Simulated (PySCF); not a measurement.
Intended: C₄H₁₂BNO (SMILES CCN(BO)CC), singlet, geometry from GFN2-xTB, PySCF with CASSCF(6,4)/STO-3G.

Here is a job for PySCF.
```python
from pyscf import gto, scf, mcscf
import numpy

mol = gto.Mole()
mol.atom = '''
    B    -0.871229    1.248826   -0.479400
    H    -1.641713    1.281030   -1.360848
    N     0.110975    0.240552   -0.436989
    C     1.085356    0.148796    0.636761
    C     0.511489   -0.424777    1.936691
    C     0.203672   -0.787549   -1.451847
    C    -0.264063   -2.164542   -0.976885
    H     1.920731   -0.474586    0.303716
    H     1.490049    1.149496    0.839289
    H     1.266027   -0.397987    2.720275
    H    -0.351381    0.152268    2.260409
    H     0.192726   -1.453842    1.798035
    H    -0.415671   -0.474383   -2.293568
    H     1.241789   -0.859878   -1.803743
    H    -1.264733   -2.090322   -0.558561
    H    -0.285477   -2.854771   -1.816731
    H     0.405528   -2.568196   -0.221461
    O    -0.982672    2.228702    0.446192
    H    -0.335903    2.201992    1.151257
'''
mol.basis = 'sto-3g'
mol.charge = 0
mol.spin = 0
mol.verbose = 4
mol.build()

mf = scf.RHF(mol)
mf.kernel()
mc = mcscf.CASSCF(mf, 6, 4)
mc.fix_spin_(ss=0.0)
mc.kernel()
occ = numpy.linalg.eigvalsh(mc.fcisolver.make_rdm1(mc.ci, mc.ncas, mc.nelecas))[::-1]
ss = mc.fcisolver.spin_square(mc.ci, mc.ncas, mc.nelecas)[0]
print('natural occupations', occ.round(4), ' <S^2>', round(ss, 4))
```

The log (banner, timings and long lists left out):

```
PySCF version 2.14.0

[INPUT] verbose = 4
[INPUT] num. atoms = 19
[INPUT] num. electrons = 56
[INPUT] charge = 0
[INPUT] spin (= nelec alpha-beta = 2S) = 0
[INPUT] symmetry False subgroup None
[INPUT] Mole.unit = angstrom
[INPUT] Symbol           X                Y                Z      unit          X                Y                Z       unit  Magmom
[...]
nuclear repulsion = 316.954713326166
number of shells = 33
number of NR pGTOs = 141
number of NR cGTOs = 47
basis = sto-3g
ecp = {}

******** <class 'pyscf.scf.hf.RHF'> ********
method = RHF
initial guess = minao
damping factor = 0
level_shift factor = 0
DIIS = <class 'pyscf.scf.diis.CDIIS'>
diis_start_cycle = 1
diis_space = 8
diis_damp = 0
SCF conv_tol = 1e-09
SCF conv_tol_grad = None
SCF max_cycles = 50
direct_scf = True
direct_scf_tol = 1e-13
Set gradient conv threshold to 3.16228e-05
Initial guess from minao.
init E= -309.995086663441
[...]
cycle= 1 E= -308.583202972852  delta_E= 1.41  |g|= 0.486  |ddm|= 5.07
[...]
cycle= 2 E= -308.667332076318  delta_E= -0.0841  |g|= 0.132  |ddm|= 0.803
[...]
cycle= 3 E= -308.67305740524  delta_E= -0.00573  |g|= 0.0307  |ddm|= 0.193
[...]
cycle= 4 E= -308.673487616121  delta_E= -0.00043  |g|= 0.00446  |ddm|= 0.0635
[...]
cycle= 5 E= -308.673495347599  delta_E= -7.73e-06  |g|= 0.00128  |ddm|= 0.00731
[...]
cycle= 6 E= -308.673496583917  delta_E= -1.24e-06  |g|= 0.000445  |ddm|= 0.00296
[...]
cycle= 7 E= -308.673496720847  delta_E= -1.37e-07  |g|= 7.09e-05  |ddm|= 0.00118
[...]
cycle= 8 E= -308.673496724831  delta_E= -3.98e-09  |g|= 1.76e-05  |ddm|= 0.000195
[...]
cycle= 9 E= -308.673496725023  delta_E= -1.92e-10  |g|= 3.83e-06  |ddm|= 4.28e-05
[...]
Extra cycle  E= -308.673496725029  delta_E= -6.37e-12  |g|= 1.55e-06  |ddm|= 7.11e-06
converged SCF energy = -308.673496725029

******** <class 'pyscf.mcscf.mc1step.CASSCF'> ********
CAS (2e+2e, 6o), ncore = 26, nvir = 15
max_cycle_macro = 50
max_cycle_micro = 4
conv_tol = 1e-07
conv_tol_grad = None
orbital rotation max_stepsize = 0.02
orbital rotation threshold for CI restart = 0.01
augmented hessian ah_max_cycle = 30
augmented hessian ah_conv_tol = 1e-12
augmented hessian ah_linear dependence = 1e-14
augmented hessian ah_level shift = 1e-08
augmented hessian ah_start_tol = 2.5
augmented hessian ah_start_cycle = 3
augmented hessian ah_grad_trust_region = 3
kf_trust_region = 3
kf_interval = 4
ci_response_space = 4
ci_grad_trust_region = 3
with_dep4 0
natorb = False
canonicalization = True
sorting_mo_energy = False
[...]
CASCI E = -308.677915903793  S^2 = 0.0000000
[...]
               |grad[o]|=0.00157  |grad[c]|=0.00336  |ddm|=0.0039  |maxRot[o]|=0.026
macro iter  22 ( 15 JK    4 micro), CASSCF E = -308.710029401392  dE = -4.65021225e-05  S^2 = 0.0000000
               |grad[o]|=0.000815  |grad[c]|=0.00242  |ddm|=0.00278  |maxRot[o]|=0.0244
macro iter  23 ( 17 JK    4 micro), CASSCF E = -308.710059352706  dE = -2.99513147e-05  S^2 = 0.0000000
               |grad[o]|=0.000628  |grad[c]|=0.0014  |ddm|=0.00241  |maxRot[o]|=0.0179
macro iter  24 ( 13 JK    4 micro), CASSCF E = -308.710075379482  dE = -1.60267757e-05  S^2 = 0.0000000
               |grad[o]|=0.000424  |grad[c]|=0.00111  |ddm|=0.00207  |maxRot[o]|=0.016
macro iter  25 (  9 JK    3 micro), CASSCF E = -308.710082231054  dE = -6.85157170e-06  S^2 = 0.0000000
               |grad[o]|=0.000292  |grad[c]|=0.000708  |ddm|=0.00153  |maxRot[o]|=0.00935
macro iter  26 (  9 JK    3 micro), CASSCF E = -308.710084921386  dE = -2.69033200e-06  S^2 = 0.0000000
               |grad[o]|=0.000175  |grad[c]|=0.000619  |ddm|=0.00117  |maxRot[o]|=0.00715
macro iter  27 (  3 JK    1 micro), CASSCF E = -308.710085383590  dE = -4.62203843e-07  S^2 = 0.0000000
               |grad[o]|=0.000112  |grad[c]|=0.000596  |ddm|=0.000263  |maxRot[o]|=0.0017
macro iter  28 (  3 JK    1 micro), CASSCF E = -308.710085681778  dE = -2.98188695e-07  S^2 = 0.0000000
               |grad[o]|=9.58e-05  |grad[c]|=0.00049  |ddm|=0.000248  |maxRot[o]|=0.00152
macro iter  29 (  3 JK    1 micro), CASSCF E = -308.710085884734  dE = -2.02955846e-07  S^2 = 0.0000000
               |grad[o]|=8.82e-05  |grad[c]|=0.000402  |ddm|=0.000101  |maxRot[o]|=0.00128
macro iter  30 (  3 JK    1 micro), CASSCF E = -308.710086015828  dE = -1.31093600e-07  S^2 = 0.0000000
               |grad[o]|=5.88e-05  |grad[c]|=0.000339  |ddm|=7.38e-05  |maxRot[o]|=0.00099
macro iter  31 (  3 JK    1 micro), CASSCF E = -308.710086107707  dE = -9.18788032e-08  S^2 = 0.0000000
               |grad[o]|=5.43e-05  |grad[c]|=0.000283  |ddm|=6.91e-05  |maxRot[o]|=0.000818
1-step CASSCF converged in  31 macro (474 JK 105 micro) steps
CASSCF canonicalization
Density matrix diagonal elements [1.97638303e+00 1.98687005e+00 8.14447629e-03 1.58772460e-03
 2.17941149e-02 5.22060399e-03]
CASSCF energy = -308.710086107707
CASCI E = -308.710086107707  E(CI) = -6.55690535831593  S^2 = 0.0000000
natural occupations [1.9875e+00 1.9764e+00 2.3100e-02 1.2300e-02 6.0000e-04 1.0000e-04]  <S^2> 0.0
```

**Question.** Find the mistake and give the fix.

**Answer.** The numbers of orbitals and electrons are swapped; PySCF takes orbitals first. The run ends without an error, but with the wrong result: -308.71009 Eh against -308.68426 Eh for the correct input (-16.21 kcal/mol). Mend: CASSCF(mf, 4, 6).
```diff
 mf.kernel()
-mc = mcscf.CASSCF(mf, 6, 4)
+mc = mcscf.CASSCF(mf, 4, 6)
 mc.fix_spin_(ss=0.0)
```
